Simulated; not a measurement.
All-electron atom: No28+ in [Xe] 4f14 5d6.

All-electron calculation, Dirac Kohn-Sham, PBE, spin-unpolarised, spherical densities, point nucleus; open shells are shared between the two j in proportion to 2j + 1. Program: a radial shooting solver on a logarithmic mesh with Libxc functionals.

Energy parts (Ry):
| part | energy |
|---|---|
| total | -72994.4166 |
| kinetic | 96438.9436 |
| electron-nucleus | -190675.0282 |
| Hartree | 22344.6610 |
| exchange-correlation | -1102.9929 |

Orbitals (lengths in bohr, moments of r in powers of bohr; <r^-3> diverges for s and p1/2):
[
 {"orbital": "1s1/2", "occ.": "2", "eigenvalue (Ry)": "-11082.50", "<r^-3>": "-", "<r>": "0.01157"},
 {"orbital": "2s1/2", "occ.": "2", "eigenvalue (Ry)": "-2202.198", "<r^-3>": "-", "<r>": "0.04770"},
 {"orbital": "2p1/2", "occ.": "2", "eigenvalue (Ry)": "-2130.450", "<r^-3>": "-", "<r>": "0.03802"},
 {"orbital": "2p3/2", "occ.": "4", "eigenvalue (Ry)": "-1652.718", "<r^-3>": "51760", "<r>": "0.04974"},
 {"orbital": "3s1/2", "occ.": "2", "eigenvalue (Ry)": "-615.4984", "<r^-3>": "-", "<r>": "0.1250"},
 {"orbital": "3p1/2", "occ.": "2", "eigenvalue (Ry)": "-583.2909", "<r^-3>": "-", "<r>": "0.1167"},
 {"orbital": "3p3/2", "occ.": "4", "eigenvalue (Ry)": "-470.0768", "<r^-3>": "13470", "<r>": "0.1376"},
 {"orbital": "3d3/2", "occ.": "4", "eigenvalue (Ry)": "-422.0261", "<r^-3>": "2422", "<r>": "0.1179"},
 {"orbital": "3d5/2", "occ.": "6", "eigenvalue (Ry)": "-400.6740", "<r^-3>": "1742", "<r>": "0.1239"},
 {"orbital": "4s1/2", "occ.": "2", "eigenvalue (Ry)": "-206.0926", "<r^-3>": "-", "<r>": "0.2685"},
 {"orbital": "4p1/2", "occ.": "2", "eigenvalue (Ry)": "-191.2263", "<r^-3>": "-", "<r>": "0.2653"},
 {"orbital": "4p3/2", "occ.": "4", "eigenvalue (Ry)": "-159.8733", "<r^-3>": "3812", "<r>": "0.3041"},
 {"orbital": "4d3/2", "occ.": "4", "eigenvalue (Ry)": "-137.1937", "<r^-3>": "660.6", "<r>": "0.2965"},
 {"orbital": "4d5/2", "occ.": "6", "eigenvalue (Ry)": "-131.6688", "<r^-3>": "460.8", "<r>": "0.3073"},
 {"orbital": "4f5/2", "occ.": "6", "eigenvalue (Ry)": "-101.9133", "<r^-3>": "121.9", "<r>": "0.2874"},
 {"orbital": "4f7/2", "occ.": "8", "eigenvalue (Ry)": "-100.3370", "<r^-3>": "112.4", "<r>": "0.2925"},
 {"orbital": "5s1/2", "occ.": "2", "eigenvalue (Ry)": "-87.52096", "<r^-3>": "-", "<r>": "0.5254"},
 {"orbital": "5p1/2", "occ.": "2", "eigenvalue (Ry)": "-81.11463", "<r^-3>": "-", "<r>": "0.5357"},
 {"orbital": "5p3/2", "occ.": "4", "eigenvalue (Ry)": "-71.72996", "<r^-3>": "1172", "<r>": "0.5991"},
 {"orbital": "5d3/2", "occ.": "2.4", "eigenvalue (Ry)": "-62.14322", "<r^-3>": "192.2", "<r>": "0.6239"},
 {"orbital": "5d5/2", "occ.": "3.6", "eigenvalue (Ry)": "-60.54695", "<r^-3>": "134.9", "<r>": "0.6407"},
 {"orbital": "6s1/2", "occ.": "0", "eigenvalue (Ry)": "-47.87125", "<r^-3>": "-", "<r>": "0.9101"},
 {"orbital": "6p1/2", "occ.": "0", "eigenvalue (Ry)": "-44.94257", "<r^-3>": "-", "<r>": "0.9373"},
 {"orbital": "6p3/2", "occ.": "0", "eigenvalue (Ry)": "-41.16737", "<r^-3>": "484.7", "<r>": "1.022"}
]

The highest occupied level is 5d5/2 at -823.78 eV. Summed over all electrons, <r^2> = 9.088 bohr^2, which gives a Langevin (diamagnetic) susceptibility term of -7.2 x 10^-6 cm^3/mol. For comparison, the ionisation energy in NIST's Atomic Spectra Database is 840 eV (theoretical). In exact Kohn-Sham theory the highest level is minus the ionisation energy, but local and semilocal functionals leave it too shallow, through self-interaction and a potential that decays too fast; potentials with the right tail come closer.

Beside tabulated values, note that spin-unpolarised runs miss the spin-polarisation part of the exchange energy of open shells.

Time and hardware: the run behind this took 0.18 s of wall time on one thread (processor not recorded).
